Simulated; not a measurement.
Born–Oppenheimer molecular dynamics of FH2NOSi (6 atoms, charge 0, multiplicity 1). It starts at the highest image of a converged band. Of that band: Neighbouring images differ by up to 1.6 eV, so the band resolves the path poorly. A vibrational analysis at the climbing image gives one clearly imaginary mode, 2029i cm⁻¹: a first-order saddle point.

Computed with RKS BHLYP/def2-SVPD.

| Item | Value |
| --- | --- |
| ensemble | NVE (velocity Verlet) |
| time step | 0.5 fs |
| steps asked | 200 |
| starting velocities drawn for | 300 K |
| seed | 7097 |

Frames 2.5 fs apart, positions in Å, forces in eV/Å.

Velocities at 40.0 fs (Å/ps):

```
N -6.53 -13.95 -15.71
Si 5.00 10.74 8.85
O 2.82 -16.32 -0.21
F -3.41 15.75 0.16
H -38.26 -117.00 -13.27
H 9.15 -26.06 -14.74
```

```xyz
6
Properties=species:S:1:pos:R:3:forces:R:3 time_fs=40.0 energy_less_start_eV=-1.865 T=3877
N -0.635 0.644 -0.680 -0.68 -0.86 -0.82
Si 0.201 -0.501 0.157 1.54 -3.31 1.38
O 1.122 -0.737 1.415 -2.06 1.28 -2.61
F -0.203 -1.805 -0.753 0.29 0.56 0.67
H -0.375 1.543 -0.607 1.30 4.16 1.71
H -1.008 0.742 -1.607 -0.40 -1.83 -0.33
6
Properties=species:S:1:pos:R:3:forces:R:3 time_fs=42.5 energy_less_start_eV=-1.878 T=3898
N -0.655 0.599 -0.721 -0.01 -0.23 0.13
Si 0.215 -0.478 0.180 0.74 -3.79 0.23
O 1.125 -0.775 1.410 -1.57 1.50 -1.86
F -0.211 -1.765 -0.751 0.44 0.15 0.73
H -0.401 1.499 -0.577 0.60 3.70 1.09
H -0.999 0.623 -1.659 -0.21 -1.33 -0.32
6
Properties=species:S:1:pos:R:3:forces:R:3 time_fs=45.0 energy_less_start_eV=-1.282 T=2782
N -0.676 0.552 -0.762 1.95 6.90 2.09
Si 0.231 -0.463 0.204 -0.46 -3.25 -1.38
O 1.123 -0.808 1.398 -0.68 1.43 -0.59
F -0.217 -1.724 -0.748 0.53 -0.52 0.62
H -0.384 1.686 -0.489 -1.75 -4.42 -1.61
H -1.000 0.428 -1.724 0.41 -0.14 0.87
6
Properties=species:S:1:pos:R:3:forces:R:3 time_fs=47.5 energy_less_start_eV=-1.147 T=2520
N -0.688 0.532 -0.794 2.05 5.64 2.83
Si 0.245 -0.455 0.224 -1.93 -2.35 -3.14
O 1.118 -0.836 1.384 0.40 1.13 0.88
F -0.222 -1.685 -0.742 0.57 -1.26 0.41
H -0.464 1.640 -0.489 -1.62 -3.98 -2.31
H -0.979 0.223 -1.741 0.52 0.82 1.32
6
Properties=species:S:1:pos:R:3:forces:R:3 time_fs=50.0 energy_less_start_eV=-1.132 T=2477
N -0.692 0.533 -0.814 1.50 -6.24 1.30
Si 0.255 -0.452 0.238 -2.85 -1.25 -4.07
O 1.115 -0.859 1.373 1.24 0.78 1.99
F -0.225 -1.651 -0.735 0.54 -1.95 0.10
H -0.633 1.404 -0.613 -0.43 7.64 0.15
H -0.930 0.064 -1.685 0.00 1.01 0.53
6
Properties=species:S:1:pos:R:3:forces:R:3 time_fs=52.5 energy_less_start_eV=-1.465 T=3102
N -0.688 0.516 -0.826 1.78 2.37 3.68
Si 0.260 -0.451 0.244 -2.76 0.00 -3.64
O 1.116 -0.879 1.370 1.40 0.68 2.19
F -0.227 -1.622 -0.728 0.47 -2.79 -0.28
H -0.849 1.507 -0.757 -0.15 -0.26 -0.63
H -0.882 -0.043 -1.605 -0.73 0.00 -1.32
6
Properties=species:S:1:pos:R:3:forces:R:3 time_fs=55.0 energy_less_start_eV=-0.461 T=1196
N -0.677 0.503 -0.826 -1.00 6.86 0.96
Si 0.258 -0.451 0.242 -1.73 0.54 -2.01
O 1.122 -0.896 1.374 0.84 0.92 1.43
F -0.227 -1.602 -0.721 0.37 -3.73 -0.68
H -1.065 1.678 -0.917 2.06 -5.60 0.45
H -0.873 -0.135 -1.585 -0.53 1.00 -0.16
6
Properties=species:S:1:pos:R:3:forces:R:3 time_fs=57.5 energy_less_start_eV=-0.776 T=1799
N -0.670 0.517 -0.821 -2.07 4.49 -1.52
Si 0.253 -0.449 0.236 -0.64 0.60 -0.36
O 1.131 -0.910 1.383 -0.06 1.37 0.22
F -0.226 -1.594 -0.717 0.28 -4.18 -0.92
H -1.165 1.539 -1.050 2.53 -3.96 1.55
H -0.894 -0.171 -1.576 -0.04 1.69 1.03
6
Properties=species:S:1:pos:R:3:forces:R:3 time_fs=60.0 energy_less_start_eV=-0.452 T=1179
N -0.670 0.548 -0.820 5.10 -6.81 2.98
Si 0.247 -0.447 0.229 -0.03 0.46 0.56
O 1.140 -0.919 1.394 -0.89 1.81 -0.89
F -0.224 -1.599 -0.715 0.21 -3.85 -0.93
H -1.147 1.220 -1.108 -4.45 8.97 -1.48
H -0.920 -0.120 -1.517 0.06 -0.57 -0.24
6
Properties=species:S:1:pos:R:3:forces:R:3 time_fs=62.5 energy_less_start_eV=-0.784 T=1795
N -0.654 0.561 -0.811 -0.89 2.18 -0.20
Si 0.240 -0.443 0.222 0.62 -0.24 1.36
O 1.146 -0.921 1.401 -1.40 2.06 -1.57
F -0.221 -1.616 -0.717 0.23 -3.28 -0.75
H -1.296 1.269 -1.201 1.45 0.85 2.10
H -0.944 -0.100 -1.472 0.00 -1.56 -0.93
6
Properties=species:S:1:pos:R:3:forces:R:3 time_fs=65.0 energy_less_start_eV=-0.258 T=807
N -0.639 0.578 -0.801 -4.23 3.21 -3.11
Si 0.235 -0.440 0.219 0.89 -0.93 1.58
O 1.146 -0.915 1.403 -1.56 2.07 -1.77
F -0.217 -1.644 -0.721 0.32 -2.42 -0.39
H -1.412 1.435 -1.206 4.06 -2.94 2.98
H -0.963 -0.153 -1.468 0.51 1.01 0.71
6
Properties=species:S:1:pos:R:3:forces:R:3 time_fs=67.5 energy_less_start_eV=-1.210 T=2628
N -0.641 0.608 -0.803 -2.12 0.87 -1.23
Si 0.231 -0.439 0.219 0.44 -1.16 0.73
O 1.141 -0.901 1.397 -1.38 1.92 -1.52
F -0.212 -1.679 -0.726 0.39 -1.13 0.05
H -1.299 1.441 -1.040 2.53 -1.86 1.65
H -0.957 -0.158 -1.433 0.13 1.36 0.32
```

Of the whole run (100 fs, mean temperature of the second half 2818 K): The conserved energy stayed within 3.5 meV per atom of its start (net change -2.7 meV per atom), so the integration is sound. The kinetic energy rose, since the run started high on the potential surface and went downhill. A run of 0.1 ps of so small a system gives no equilibrium averages. The orbitals stay closed-shell, which can raise the energy where a bond breaks towards radicals; this wasn't checked here.

Time of the run: 5.4 min on 2 threads of Arm Neoverse V2, on a shared host, peak memory 0.2 GiB.
